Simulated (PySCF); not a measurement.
**How the electrostatic solvation energy scales with the dielectric constant**

System: HBrOPb (SMILES [OH][Pb][Br]), singlet, geometry from GFN2-xTB (such geometries of metal compounds can be far from the true shape) (core potentials on Pb). Level: B3LYP/def2-SVP run with PySCF. Sums are taken with unrounded values, so a last digit can differ.

IEF-PCM at a fixed geometry gives E(solvent) - E(gas) = -10.55 kcal/mol in water (ε = 78.3553). Other solvents: toluene (ε = 2.3741), n-hexane (ε = 1.8819).

Problem. Estimate the other solvents by scaling with f(ε) = (ε - 1)/(2ε + 1) (Onsager, for a dipole).

Solution. f = 0.4905 for water; each estimate is -10.55 × f(ε)/0.4905.
| solvent | f(ε) | estimate (kcal/mol) | IEF-PCM run (kcal/mol) |
|---|---|---|---|
| toluene | 0.2390 | -5.14 | -4.60 |
| n-hexane | 0.1851 | -3.98 | -3.48 |
The scaling leaves out higher multipoles, the cavity's shape and the solute's polarisation. Cavity and dispersion terms are in neither column.
